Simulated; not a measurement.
All-electron atom: Fl in [Rn] 5f14 6d10 7s2 7p2 (a chosen configuration; the ground configuration is not known).

Method: Dirac Kohn-Sham, PBE, spin-unpolarised, spherical densities, finite nucleus; open shells fill j = l - 1/2 first; Fermi nuclear charge, rms radius 6.1 fm (estimated from 0.836 A^(1/3) + 0.57 fm); computed with a radial shooting solver on a logarithmic mesh with Libxc functionals.

Energy parts (hartree):
part                        energy
total                  -49746.2358
kinetic                 72518.4703
electron-nucleus      -139159.9411
Hartree                 17624.9127
exchange-correlation     -729.6777

Orbitals (lengths in bohr, moments of r in powers of bohr; r(max) is where P^2 peaks):
1s1/2: occ. 2; eigenvalue (hartree) -7383.571; <1/r> 194.8; r(max) 0.005021; <r^4> 5.567e-08
2s1/2: occ. 2; eigenvalue (hartree) -1513.395; <1/r> 52.58; r(max) 0.03342; <r^4> 6.574e-06
2p1/2: occ. 2; eigenvalue (hartree) -1478.439; <1/r> 53.62; r(max) 0.02144; <r^4> 3.359e-06
2p3/2: occ. 4; eigenvalue (hartree) -1036.961; <1/r> 29.37; r(max) 0.03385; <r^4> 0.00001081
3s1/2: occ. 2; eigenvalue (hartree) -407.1045; <1/r> 18.30; r(max) 0.09661; <r^4> 0.0002384
3p1/2: occ. 2; eigenvalue (hartree) -389.1646; <1/r> 18.45; r(max) 0.08752; <r^4> 0.0001901
3p3/2: occ. 4; eigenvalue (hartree) -282.1097; <1/r> 12.00; r(max) 0.1115; <r^4> 0.0004403
3d3/2: occ. 4; eigenvalue (hartree) -253.2047; <1/r> 11.90; r(max) 0.08411; <r^4> 0.0002636
3d5/2: occ. 6; eigenvalue (hartree) -235.3505; <1/r> 10.98; r(max) 0.08990; <r^4> 0.0003246
4s1/2: occ. 2; eigenvalue (hartree) -117.2509; <1/r> 7.752; r(max) 0.2142; <r^4> 0.004468
4p1/2: occ. 2; eigenvalue (hartree) -108.2772; <1/r> 7.708; r(max) 0.2081; <r^4> 0.004262
4p3/2: occ. 4; eigenvalue (hartree) -77.60356; <1/r> 5.523; r(max) 0.2518; <r^4> 0.008739
4d3/2: occ. 4; eigenvalue (hartree) -63.48909; <1/r> 5.355; r(max) 0.2377; <r^4> 0.008216
4d5/2: occ. 6; eigenvalue (hartree) -58.63647; <1/r> 5.027; r(max) 0.2488; <r^4> 0.009728
4f5/2: occ. 6; eigenvalue (hartree) -40.13985; <1/r> 4.816; r(max) 0.2028; <r^4> 0.007841
4f7/2: occ. 8; eigenvalue (hartree) -38.70394; <1/r> 4.694; r(max) 0.2075; <r^4> 0.008479
5s1/2: occ. 2; eigenvalue (hartree) -30.89254; <1/r> 3.580; r(max) 0.4259; <r^4> 0.06396
5p1/2: occ. 2; eigenvalue (hartree) -26.81513; <1/r> 3.488; r(max) 0.4287; <r^4> 0.06903
5p3/2: occ. 4; eigenvalue (hartree) -17.92762; <1/r> 2.642; r(max) 0.5100; <r^4> 0.1398
5d3/2: occ. 4; eigenvalue (hartree) -11.94834; <1/r> 2.442; r(max) 0.5255; <r^4> 0.1818
5d5/2: occ. 6; eigenvalue (hartree) -10.70617; <1/r> 2.306; r(max) 0.5480; <r^4> 0.2169
5f5/2: occ. 6; eigenvalue (hartree) -3.61531; <1/r> 1.949; r(max) 0.5840; <r^4> 0.4348
5f7/2: occ. 8; eigenvalue (hartree) -3.34448; <1/r> 1.898; r(max) 0.5960; <r^4> 0.4794
6s1/2: occ. 2; eigenvalue (hartree) -5.80421; <1/r> 1.605; r(max) 0.8380; <r^4> 1.067
6p1/2: occ. 2; eigenvalue (hartree) -4.29264; <1/r> 1.497; r(max) 0.8756; <r^4> 1.390
6p3/2: occ. 4; eigenvalue (hartree) -2.36242; <1/r> 1.131; r(max) 1.067; <r^4> 3.378
6d3/2: occ. 4; eigenvalue (hartree) -0.62641; <1/r> 0.8718; r(max) 1.258; <r^4> 11.12
6d5/2: occ. 6; eigenvalue (hartree) -0.46990; <1/r> 0.8031; r(max) 1.335; <r^4> 15.89
7s1/2: occ. 2; eigenvalue (hartree) -0.48465; <1/r> 0.5861; r(max) 1.907; <r^4> 47.71
7p1/2: occ. 2; eigenvalue (hartree) -0.18080; <1/r> 0.4580; r(max) 2.250; <r^4> 151.2
7p3/2: occ. 0; eigenvalue (hartree) -0.05164; <1/r> 0.2881; r(max) 3.280; <r^4> 1052

The highest occupied level is 7p1/2 at -4.920 eV. The electron density at the nucleus is 4.196e+07 e/bohr^3. The density falls to 0.001 e/bohr^3 at r = 4.46 bohr.

Time and hardware: the run behind this took 0.29 s (wall time) on one thread (processor not recorded).
